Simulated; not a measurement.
Reactions of C2H10Si3, SMILES `C=C([SiH3])[SiH2][SiH3]`.

Isolated molecules relaxed with PBE0-D4/def2-TZVP; ΔE leaves out vibrations. CCSD(T)/CBS adds triple-zeta CCSD(T) − MP2 to the extrapolated MP2 energy (def2 sets, frozen cores). This one scheme is used for every species. Functionals use def2-TZVPP. def2 core potentials past Kr. For I, Se outer-core shells are correlated without core-valence functions, which leaves a few kJ/mol of doubt a bond. Scalar relativity is left out up to krypton. Each species was taken in one conformer, which may not be the lowest.

```json
{"reaction": "`C=C([SiH3])[SiH2][SiH3]` + `[CH2]1[AlH][SiH2]1` → `[SiH3][SiH2][SiH]1[CH2][AlH]1` + `C=C[SiH3]`", "MP2/CBS(def2) (kJ/mol)": "-15", "B2PLYP (kJ/mol)": "-18", "CCSD(T)/CBS(def2) (kJ/mol)": "-19"}
{"reaction": "`C=C([SiH3])[SiH2][SiH3]` + `OC(O)=S` → `OC(=S)O[SiH3]` + `C=C([SiH3])[SiH3]`", "MP2/CBS(def2) (kJ/mol)": "-101", "B2PLYP (kJ/mol)": "-96", "CCSD(T)/CBS(def2) (kJ/mol)": "-93"}
{"reaction": "`C=C([SiH3])[SiH2][SiH3]` + `[NH2][AlH2]` → `[AlH2][NH][SiH2][SiH3]` + `C=C[SiH3]`", "MP2/CBS(def2) (kJ/mol)": "-40", "B2PLYP (kJ/mol)": "-47", "CCSD(T)/CBS(def2) (kJ/mol)": "-42"}
{"reaction": "`C=C([SiH3])[SiH2][SiH3]` + `BC[SiH](F)Cl` → `F[SiH](Cl)C[SiH3]` + `BC(=C)[SiH2][SiH3]`", "MP2/CBS(def2) (kJ/mol)": "-5", "B2PLYP (kJ/mol)": "-8", "CCSD(T)/CBS(def2) (kJ/mol)": "-5"}
{"reaction": "`C=C([SiH3])[SiH2][SiH3]` + H–F → `C=C(F)[SiH3]` + disilane", "MP2/CBS(def2) (kJ/mol)": "102", "B2PLYP (kJ/mol)": "67", "CCSD(T)/CBS(def2) (kJ/mol)": "87"}
{"reaction": "`C=C([SiH3])[SiH2][SiH3]` + `C=CCS` → `C=CCS[SiH3]` + `C=C([SiH3])[SiH3]`", "MP2/CBS(def2) (kJ/mol)": "-69", "B2PLYP (kJ/mol)": "-58", "CCSD(T)/CBS(def2) (kJ/mol)": "-59"}
{"reaction": "`C=C([SiH3])[SiH2][SiH3]` + `N[SiH2][SeH]` → `[SiH3]N[SiH2][SeH]` + `C=C([SiH3])[SiH3]`", "MP2/CBS(def2) (kJ/mol)": "-59", "B2PLYP (kJ/mol)": "-53", "CCSD(T)/CBS(def2) (kJ/mol)": "-52"}
{"reaction": "`C=C([SiH3])[SiH2][SiH3]` + H₂S → `C=C([SiH3])S` + disilane", "MP2/CBS(def2) (kJ/mol)": "42", "B2PLYP (kJ/mol)": "36", "CCSD(T)/CBS(def2) (kJ/mol)": "43"}
{"reaction": "`C=C([SiH3])[SiH2][SiH3]` + HI → `[SiH3][SiH2]I` + `C=C[SiH3]`", "MP2/CBS(def2) (kJ/mol)": "-91", "B2PLYP (kJ/mol)": "-85", "CCSD(T)/CBS(def2) (kJ/mol)": "-85"}
{"reaction": "`C=C([SiH3])[SiH2][SiH3]` + `N1[SiH2]P1` → `[SiH3]N1[SiH2]P1` + `C=C([SiH3])[SiH3]`", "MP2/CBS(def2) (kJ/mol)": "-80", "B2PLYP (kJ/mol)": "-75", "CCSD(T)/CBS(def2) (kJ/mol)": "-71"}
```

Largest T1 diagnostic: 0.016, for `OC(O)=S`.

Wall times of runs on species here (2 to 15 atoms): PBE0-D4/def2-TZVPP single point (25 runs), 0.15 to 5.5 s each on 2 to 4 threads, plus one NVIDIA H100 GPU for one of the runs; PBE0-D4/def2-TZVP relaxation (25 runs), 0.6 to 94 s each on 2 to 4 threads, plus one NVIDIA H100 GPU for one of the runs; PBE0-D4/def2-TZVP vibrational analysis (17 runs), 1.2 s to 3.4 min each on 2 to 4 threads; CCSD(T)/def2-TZVPP single point (25 runs), 0.25 s to 17 min each on 2 to 4 threads, plus one NVIDIA H100 GPU for one of the runs. They ran on various AMD EPYC, Arm Neoverse and Intel Xeon processors (where recorded). Some hosts and some GPUs were shared, so the times are rough. The program was a development build.
